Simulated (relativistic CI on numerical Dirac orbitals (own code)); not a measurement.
**Inner-shell lines of Ba⁴⁴⁺**

Computed by Dirac-Coulomb-Breit CI, orbitals from a KLI potential per configuration, a model potential for QED, unscaled Slater integrals (own radial code, finite nucleus).

Configurations in the expansion (outside the closed core 1s2 2s2): 2p6 3s2, 2p5 3s2 3d, 2p5 3s2 4s, 2p5 3s2 4d, 2p5 3s 3p 3d, 2p6 3s 3p, 2p5 3s 3p 4s. Levels of other configurations are missing.

The table holds the strongest lines. The upper levels have an inner-shell vacancy. Auger decay, open to those above the ionisation limit, is not computed, and radiative decays to configurations outside the model are missing too. Absolute energies can be off by a few tenths of a per cent, so close lines can change order. LS names give the leading component, which can be well under half, for lower levels too. Brackets number the levels in order of energy.

```tsv
E (eV)	Upper	Lower	A (s⁻¹)	gA (s⁻¹)
4879.9	2p5 3s 3p 3d 3D_3 [78]	2p6 3s 3p 3P°_2 [4]	9.34e+13	6.54e+14
4884.9	2p5 3s 3p 3d 3D_2 [41]	2p6 3s 3p 3P°_1 [3]	6.92e+14	3.46e+15
4886.3	2p5 3s 3p 3d 3P_0 [42]	2p6 3s 3p 3P°_1 [3]	7.52e+14	7.52e+14
4887.0	2p5 3s 3p 3d 3D_1 [40]	2p6 3s 3p 3P°_0 [2]	7.22e+14	2.17e+15
4887.6	2p5 3s 3p 3d 3D_3 [82]	2p6 3s 3p 3P°_2 [4]	4.49e+14	3.14e+15
4888.1	2p5 3s 3p 3d 1D_2 [94]	2p6 3s 3p 1P°_1 [5]	5.26e+14	2.63e+15
4888.1	2p5 3s 3p 3d 3D_1 [43]	2p6 3s 3p 3P°_1 [3]	7.39e+14	2.22e+15
4891.5	2p5 3s 3p 3d 3P_2 [84]	2p6 3s 3p 3P°_2 [4]	5.67e+14	2.84e+15
4892.0	2p5 3s 3p 3d 1P_1 [95]	2p6 3s 3p 1P°_1 [5]	7.70e+14	2.31e+15
4892.8	2p5 3s2 3d 1P°_1 [13]	2p6 3s2 1S_0 [1]	7.68e+14	2.30e+15
4893.9	2p5 3s 3p 3d 3D_1 [85]	2p6 3s 3p 3P°_2 [4]	2.30e+14	6.90e+14
4894.8	2p5 3s 3p 3d 1D_2 [96]	2p6 3s 3p 1P°_1 [5]	1.83e+14	9.13e+14
4895.9	2p5 3s 3p 3d 3D_1 [87]	2p6 3s 3p 3P°_2 [4]	2.38e+14	7.14e+14
4896.0	2p5 3s 3p 3d 1S_0 [97]	2p6 3s 3p 1P°_1 [5]	8.08e+14	8.08e+14
4896.0	2p5 3s 3p 3d 1F_3 [88]	2p6 3s 3p 3P°_2 [4]	8.90e+13	6.23e+14
4898.6	2p5 3s 3p 3d 3D_2 [89]	2p6 3s 3p 3P°_2 [4]	6.63e+13	3.32e+14
4901.9	2p5 3s 3p 3d 3D_3 [90]	2p6 3s 3p 3P°_2 [4]	9.00e+13	6.30e+14
4902.1	2p5 3s 3p 3d 1P_1 [91]	2p6 3s 3p 3P°_2 [4]	1.86e+14	5.59e+14
5231.0	2p5 3s 3p 3d 5F_2 [105]	2p6 3s 3p 3P°_1 [3]	2.18e+14	1.09e+15
5235.1	2p5 3s 3p 3d 3D_1 [104]	2p6 3s 3p 3P°_0 [2]	3.32e+14	9.95e+14
5235.3	2p5 3s 3p 3d 3P_2 [106]	2p6 3s 3p 3P°_1 [3]	8.07e+13	4.04e+14
5239.0	2p5 3s 3p 3d 3D_3 [125]	2p6 3s 3p 3P°_2 [4]	2.76e+14	1.94e+15
5241.0	2p5 3s 3p 3d 3P_2 [126]	2p6 3s 3p 3P°_2 [4]	4.80e+14	2.40e+15
5242.6	2p5 3s 3p 3d 3P_1 [108]	2p6 3s 3p 3P°_1 [3]	2.51e+14	7.53e+14
5243.5	2p5 3s 3p 3d 5P_1 [127]	2p6 3s 3p 3P°_2 [4]	5.04e+14	1.51e+15
5245.9	2p5 3s 3p 3d 3P_0 [110]	2p6 3s 3p 3P°_1 [3]	5.26e+14	5.26e+14
5247.2	2p5 3s 3p 3d 1D_2 [141]	2p6 3s 3p 1P°_1 [5]	4.18e+14	2.09e+15
5248.6	2p5 3s2 3d 3D°_1 [99]	2p6 3s2 1S_0 [1]	5.12e+14	1.53e+15
5249.6	2p5 3s 3p 3d 1P_1 [142]	2p6 3s 3p 1P°_1 [5]	4.15e+14	1.25e+15
5250.9	2p5 3s 3p 3d 3P_0 [143]	2p6 3s 3p 1P°_1 [5]	5.20e+14	5.20e+14
5255.1	2p5 3s 3p 3d 3D_2 [114]	2p6 3s 3p 3P°_1 [3]	1.65e+14	8.23e+14
5256.1	2p5 3s 3p 3d 3D_1 [115]	2p6 3s 3p 3P°_1 [3]	1.62e+14	4.87e+14
5264.4	2p5 3s 3p 3d 3D_3 [135]	2p6 3s 3p 3P°_2 [4]	1.80e+14	1.26e+15
6311.5	2p5 3s2 4d 1P°_1 [165]	2p6 3s2 1S_0 [1]	2.97e+14	8.92e+14
6688.8	2p5 3s2 4d 3D°_1 [189]	2p6 3s2 1S_0 [1]	1.74e+14	5.23e+14
```

Run time: the calculation behind this took 0.58 s on one thread (processor not recorded).
